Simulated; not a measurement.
Calculated with an electronic-structure code (gas phase, PBE0-D4/def2-TZVP geometries, no zero-point term in ΔE). CBS: MP2 limit from def2 TZ/QZ plus the TZ coupled-cluster correction, frozen cores. This one scheme is used for every species. Functionals use def2-TZVPP. HSE06 is defined as in plane-wave codes. def2 core potentials past Kr. For Sn outer-core shells are correlated without core-valence functions, which leaves a few kJ/mol of doubt a bond.

Reaction (formal exchange of groups at the Al–C bond): `[CH3][Al]([SiH3])[Cl]` + `[SnH4]` → `[SiH3][Al]([Cl])[SnH3]` + CH₄

`[CH3][Al]([SiH3])[Cl]`:

Cartesian coordinates in Å:
```
C -1.864 -0.541 -0.163
Al -0.094 -0.442 0.630
Si 1.789 0.818 -0.303
Cl 0.260 -1.491 2.427
H -1.810 -0.954 -1.176
H -2.301 0.459 -0.257
H -2.548 -1.158 0.423
H 3.022 0.712 0.523
H 1.438 2.263 -0.427
H 2.109 0.333 -1.677
```

`[SnH4]`:

```xyz
5

Sn    0.000    0.000    0.000
H    -0.008   -1.030   -1.357
H    -0.519    1.555   -0.465
H     1.579    0.094    0.633
H    -1.052   -0.618    1.189
```

`[SiH3][Al]([Cl])[SnH3]`:

Z-matrix (Å, degrees):
```
Si
Al 1 2.453
H 1 1.491 2 109.7
H 1 1.491 2 109.7 3 117.6
H 1 1.488 2 112.9 3 -121.2
Cl 2 2.108 1 117.3 3 121.0
Sn 2 2.657 1 126.3 3 -59.0
H 7 1.712 2 111.2 1 -58.8
H 7 1.712 2 111.1 1 59.5
H 7 1.708 2 113.0 1 -179.7
```

CH₄:

```xyz
5

C     0.000    0.000    0.000
H    -0.934   -0.001    0.561
H     0.804   -0.376    0.633
H     0.233    1.016   -0.317
H    -0.102   -0.639   -0.876
```

```json
{"level": "PBE-D4", "ΔE (kcal/mol)": "-13.1", "difference from CCSD(T)/CBS": "-0.4"}
{"level": "HSE06-D4", "ΔE (kcal/mol)": "-12.9", "difference from CCSD(T)/CBS": "-0.2"}
{"level": "CAM-B3LYP-D4", "ΔE (kcal/mol)": "-10.3", "difference from CCSD(T)/CBS": "2.4"}
{"level": "B2PLYP", "ΔE (kcal/mol)": "-11.4", "difference from CCSD(T)/CBS": "1.3"}
{"level": "PBE-QIDH", "ΔE (kcal/mol)": "-11.9", "difference from CCSD(T)/CBS": "0.8"}
{"level": "r2SCAN", "ΔE (kcal/mol)": "-11.5", "difference from CCSD(T)/CBS": "1.2"}
{"level": "PBE0", "ΔE (kcal/mol)": "-12.5", "difference from CCSD(T)/CBS": "0.2"}
{"level": "r2SCAN0", "ΔE (kcal/mol)": "-11.6", "difference from CCSD(T)/CBS": "1.1"}
{"level": "MP2/def2-SVP", "ΔE (kcal/mol)": "-10.7", "difference from CCSD(T)/CBS": "2.0"}
{"level": "HF/CBS(def2)", "ΔE (kcal/mol)": "-10.4", "difference from CCSD(T)/CBS": "2.3"}
{"level": "CCSD(T)/CBS", "ΔE (kcal/mol)": "-12.7", "difference from CCSD(T)/CBS": "0"}
```

Largest T1 diagnostic among the species: 0.013.

From BLYP to BHLYP (50 % exact exchange), in def2-TZVPP and without D4, ΔE moves by +0.9 kcal/mol. Leaving LDA and LC-ωPBE aside and taking each functional with its dispersion term where it has one, the values, not all of them listed here, spread over 4.1 kcal/mol, from PBE-D4 to B97M-V. LDA lies +1.2 kcal/mol from PBE without D4. At CCSD(T), def2-SVP lies +1.2 kcal/mol from the extrapolated value and def2-TZVPP +1.6 kcal/mol.

CCSD(T)/CBS has its own doubt, a few kJ/mol and more with outer-core shells, so smaller differences from it don't rank the levels.

Wall-clock times of runs on species here (5 to 10 atoms): CCSD(T)/def2-SVP single point (4 runs), 0.2 to 4.8 s each on 2 to 4 threads; PBE0-D4/def2-TZVPP single point (4 runs), 0.25 to 3.6 s each on 2 to 4 threads; B3LYP-D4/def2-TZVPP single point (4 runs), 0.4 to 6 s each on 2 to 4 threads; HSE06-D4/def2-TZVPP single point, 2.1 s on 2 threads; PBE0-D4/def2-TZVP relaxation (4 runs), 0.85 to 33 s each on 2 to 4 threads; PBE0-D4/def2-TZVP vibrational analysis (4 runs), 1.7 s to 2.4 min each on 2 to 4 threads. The processor was AMD EPYC 7R13 (where recorded). Some hosts were shared, so the times are rough. The program was a development build.
